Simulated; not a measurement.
Isoelectronic series with 12 electrons, each ion in its NIST ground configuration. All-electron calculation, Dirac Kohn-Sham, PBE, spin-unpolarised, spherical densities, finite nucleus; Fermi nuclear charge, rms radius of each element as measured or else 0.836 A^(1/3) + 0.57 fm. Program: a radial shooting solver on a logarithmic mesh with Libxc functionals. Total energies (hartree) and mean radii <r> (bohr):

ion    configuration  E (hartree)   3s1/2    2p3/2    2p1/2
Mg          [Ne] 3s2   -200.27986   3.150   0.6902   0.6879
Ca8+        [Ne] 3s2   -658.16393  0.9989   0.3243   0.3219
Ni16+       [Ne] 3s2  -1393.52268  0.6168   0.2127   0.2097
Kr24+       [Ne] 3s2  -2413.39167  0.4458   0.1582   0.1544
Ru32+       [Ne] 3s2  -3728.29479  0.3476   0.1257   0.1212
Te40+       [Ne] 3s2  -5352.65157  0.2834   0.1042  0.09890
Nd48+       [Ne] 3s2   -7305.7177  0.2378  0.08880  0.08269
Er56+       [Ne] 3s2   -9612.9134  0.2035  0.07723  0.07027
Os64+       [Ne] 3s2  -12308.2163  0.1765  0.06821  0.06035
Po72+       [Ne] 3s2  -15437.2486  0.1547  0.06096  0.05214
U80+        [Ne] 3s2  -19062.1111  0.1363  0.05500  0.04513
Fm88+       [Ne] 3s2  -23273.1648  0.1206  0.05000  0.03899
Hs96+       [Ne] 3s2  -28199.6397  0.1068  0.04574  0.03345

Run times: 13 timed runs behind this took 0.05 s of wall time each, on one thread (processor not recorded).
